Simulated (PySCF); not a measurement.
## In(CNMe)Cl3: computed shieldings and shifts

In(CNMe)Cl3, C2H3Cl3InN, point group C1.

Geometry:
```tsv
atom	x (Å)	y (Å)	z (Å)
In1	0.199	0.037	-2.542
C2	0.100	0.007	-0.195
N3	-0.005	-0.018	0.957
C4	-0.148	-0.051	2.358
H5	-1.216	-0.088	2.613
H6	0.301	0.853	2.792
H7	0.356	-0.943	2.755
Cl8	2.519	0.065	-2.894
Cl9	-1.001	2.015	-2.917
Cl10	-0.981	-1.954	-2.924
```

GIAO calculations in PySCF 2.14 on the PBE0-D3(BJ)/def2-SVP structure: isolated species, scalar relativity only through the core potential, equivalent atoms averaged; basis pcSseg-1 (def2-TZVP on In).

Q: Give the isotropic shieldings (ppm) with PBE0, wB97X-D.

A: 
```tsv
atoms	environment	PBE0	wB97X-D
Cl8/Cl9/Cl10	chlorine bonded to In	959	977
N3	nitrogen bonded to 2 C	86.1	84.2
C2	carbon bonded to In, N	39.3	39.0
C4	carbon bonded to N, 3 H	158.2	157.6
H5/H6/H7	hydrogen on a carbon bonded to N	27.87	28.02
HOMO–LUMO gap (eV)	–	6.84	10.54
```

Q: And the chemical shifts, against references computed in the same way?

A: 
```
       atoms  nucleus, reference   PBE0  wB97X-D
Cl8/Cl9/Cl10           35Cl, HCl    -15      -37
          N3            15N, NH3  179.5    179.8
          C2            13C, TMS  145.1    145.5
          C4            13C, TMS   26.2     27.0
    H5/H6/H7             1H, TMS   3.40     3.36
```

Q: Which part of the shielding of Cl8/Cl9/Cl10 depends on the functional?

A: Diamagnetic: PBE0 1148, wB97X-D 1148 ppm; paramagnetic: PBE0 -189, wB97X-D -171 ppm. The diamagnetic part, set mainly by inner electrons, hardly moves; the paramagnetic part goes with low-lying magnetically allowed excitations and carries the spread.

In is described by an effective core potential, so it has no shielding of its own here; spin–orbit effects on the atoms bonded to it, which can be large, are absent, and the values of these neighbours are rough. Experimental scales use liquid or dissolved standards, which lie at an offset from isolated NH3 (liquid NH3: subtract about 20 ppm). Unscaled 15N shifts of sp2 nitrogen come out 20 to 40 ppm too high even then.

Wall times with 10 atoms in the input: PBE0/pcSseg-1 In:def2-TZVP NMR shielding, 20 s; wB97X-D/pcSseg-1 In:def2-TZVP NMR shielding, 21 s. They ran on one thread of AMD EPYC 9B45. The times give a sense of scale, and aren't a controlled comparison. The hosts were shared, so the times are rough.
